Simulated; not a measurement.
Pa, configuration [Rn] 5f2 6d1 7s2. All-electron calculation, Dirac Kohn-Sham, PBE, spin-unpolarised, spherical densities, finite nucleus; open shells are shared between the two j in proportion to 2j + 1; Fermi nuclear charge, rms radius 5.6995 fm. Program: a radial shooting solver on a logarithmic mesh with Libxc functionals.

Spin-orbit splittings of the eigenvalues, e(l+1/2) - e(l-1/2), with zeta = 2 splitting/(2l+1) and mean radii in bohr:

| shell | occ. | splitting (eV) | zeta (eV) | <r> j=l-1/2 | <r> j=l+1/2 |
|---|---|---|---|---|---|
| 2p | 6 | 3625 | 2417 | 0.04661 | 0.05669 |
| 3p | 6 | 832.7 | 555.1 | 0.1406 | 0.1588 |
| 3d | 10 | 170.0 | 67.99 | 0.1370 | 0.1424 |
| 4p | 6 | 215.8 | 143.9 | 0.3242 | 0.3605 |
| 4d | 10 | 39.83 | 15.93 | 0.3579 | 0.3688 |
| 4f | 14 | 10.27 | 2.933 | 0.3597 | 0.3651 |
| 5p | 6 | 50.19 | 33.46 | 0.7118 | 0.7909 |
| 5d | 10 | 7.406 | 2.962 | 0.8914 | 0.9198 |
| 5f | 2 | 0.6972 | 0.1992 | 1.590 | 1.658 |
| 6p | 6 | 8.146 | 5.431 | 1.697 | 1.936 |
| 6d | 1 | 0.4622 | 0.1849 | 3.219 | 3.437 |
| 7p | 0 | 0.5474 | 0.3650 | 5.485 | 6.416 |

The calculation behind this needed 0.25 s of wall time on one thread (processor not recorded).
